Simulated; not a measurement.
Total energies of [Cu(CN)2]- (CuC2N2⁻) from the program at PBE0-D4/def2-TZVPD, gas phase (1 Eh = 27.2114 eV = 2625.5 kJ/mol). The reference geometry is relaxed at r2SCAN-D4/def2-SVPD.

```xyz
5

Cu   -0.001    0.003   -0.002
C     1.803    0.459    0.063
N     2.940    0.743    0.109
C    -1.804   -0.456   -0.065
N    -2.939   -0.749   -0.105
```

| state | geometry | energy (Eh) |
| --- | --- | --- |
| charge -1 singlet | reference | -1825.95685 |
| charge 0 doublet | reference | -1825.76745 |
| charge 0 doublet | relaxed at r2SCAN-D4/def2-SVPD | -1825.76829 |

Q: Work out the vertical ionisation energy to the doublet.

A: E(charge 0 doublet) − E(charge -1 singlet) = -1825.76745 − (-1825.95685) = 0.18940 Eh = 5.15 eV. For comparison, −ε of the highest occupied level is 3.16 eV at this level, 1.99 eV less.

Q: How much does the charge 0 doublet relax, and what is the adiabatic ionisation energy?

A: Relaxation: -1825.76745 − (-1825.76829) = 0.00084 Eh = 0.02 eV. Adiabatic ionisation energy: 0.18856 Eh = 5.13 eV, without zero-point energy.

Timing: 3 timed runs behind this (PBE0-D4/def2-TZVPD single point; inputs of 5 atoms) took 2.2 to 11 s of wall time each, on 4 threads of Arm Neoverse V2. Launch command: `dft run in.yaml --threads 4 --pin off --events-out ev --progress --plain --max-ram 3916MiB`. The hosts were shared, and the program was a development build.
